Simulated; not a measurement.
Reactions of `C=C[Si](C)(F)Cl`.

Program: an electronic-structure code. Geometries: PBE0-D4/def2-TZVP. ΔE: electronic, gas phase. CCSD(T)/CBS is the MP2 limit (def2-TZVPP, def2-QZVPP) plus CCSD(T) − MP2 in def2-TZVPP, frozen cores. This one scheme is used for every species. DFT in def2-TZVPP. For Ge, Se outer-core shells are correlated without core-valence functions, which leaves a few kJ/mol of doubt a bond. Scalar relativity is left out up to krypton. One conformer a species, not always the lowest.

```tsv
reaction	B2PLYP (kJ/mol)	HF/CBS(def2) (kJ/mol)	CCSD(T)/CBS(def2) (kJ/mol)
`C=C[Si](C)(F)Cl` + `C=CC(F)S` → `C=C[Si](F)(F)Cl` + `C=CC(C)S`	-175	-184	-182
`C=C[Si](C)(F)Cl` → `F/C(=C/Cl)C[SiH3]`	419	437	428
`C=C[Si](C)(F)Cl` + H₂O → `C[Si](O)(F)Cl` + `C=C`	-115	-130	-106
`C=C[Si](C)(F)Cl` + H₂Se → `C[Si](F)(Cl)[SeH]` + `C=C`	-53	-51	-55
`C=C[Si](C)(F)Cl` → `C=CC[SiH](F)Cl`	46	45	47
`C=C[Si](C)(F)Cl` → `C=C(CCl)[SiH2]F`	219	222	220
`C=C[Si](C)(F)Cl` + `[CH3][GeH]([Cl])[Cl]` → `C=C[Si](F)(Cl)Cl` + `[CH3][GeH]([CH3])[Cl]`	-5	1	-8
`C=C[Si](C)(F)Cl` → `C[Si]Cl` + `C=CF`	408	412	424
`C=C[Si](C)(F)Cl` + `[SiH3]S` → `C=C[SiH2]S` + `C[SiH](F)Cl`	2	1	4
`C=C[Si](C)(F)Cl` + `C[SiH](N)S` → `C[Si](N)(F)Cl` + `C=C[SiH](C)S`	-13	-13	-12
```

Largest T1 diagnostic: 0.012, for `C[Si]Cl`.

Wall-clock times of runs on species here: PBE0-D4/def2-TZVP vibrational analysis (16 runs), 0.8 s to 6.3 min each. They ran on 2 to 4 threads of various AMD EPYC, Arm Neoverse and Intel Xeon processors (where recorded). Some shared hosts; development build.
